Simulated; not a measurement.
CH3AgOSi⁻, that is Ag(CO)(SiH3) with one electron more. The state is a doublet with charge -1. Geometry PBE0-D4/def2-SVP, that of the neutral singlet; atoms count from 1.

| atom | x (Å) | y (Å) | z (Å) |
| --- | --- | --- | --- |
| Ag1 | 0.0800 | 0.2305 | -0.8390 |
| C2 | 0.3003 | 0.7906 | -2.8801 |
| O3 | 0.4254 | 1.0859 | -3.9585 |
| Si4 | -0.1577 | -0.4086 | 1.4888 |
| H5 | -1.3175 | -1.3320 | 1.7408 |
| H6 | -0.3752 | 0.7596 | 2.4104 |
| H7 | 1.0448 | -1.1260 | 2.0375 |

In the def2 sets Ag takes a core potential; there is no spin–orbit coupling. The highest occupied level of the charge -1 doublet lies above zero (up to 1.27 eV). By energy differences its removal costs 0.58 eV (vertical, to the charge 0 singlet, at PBE0-D4/def2-TZVPD); a positive level beside a positive removal energy at the same level points to self-interaction error.

**Question.** Estimate the Mulliken populations from the PBE0/def2-TZVPD orbitals of the program.

**Answer.** 
| atom | charge (e) | spin (α − β) | d electrons |
| --- | --- | --- | --- |
| Ag1 | -0.76 | 0.37 | 9.73 |
| C2 | 0.06 | 0.48 | – |
| O3 | -0.24 | 0.19 | – |
| Si4 | 0.18 | -0.06 | – |
| H5 | -0.08 | 0.01 | – |
| H6 | -0.08 | 0.00 | – |
| H7 | -0.08 | 0.01 | – |
Mulliken values and Mayer orders depend strongly on the basis. With diffuse functions, as here, like atoms can get unlike values, and bond orders can come out too low or too high.

**Question.** Where does the spin sit?

**Answer.** Summed by element: Ag 0.37, C 0.48, O 0.19, Si -0.06, H 0.02, of 1 unpaired in all. Largest on single atoms: C2 0.48, Ag1 0.37, O3 0.19.

**Question.** And the Mayer bond orders between bonded heavy atoms (over 0.3)?

**Answer.** Ag1–C2 0.82 (2.13 Å); Ag1–Si4 0.80 (2.43 Å); C2–O3 2.08 (1.13 Å).
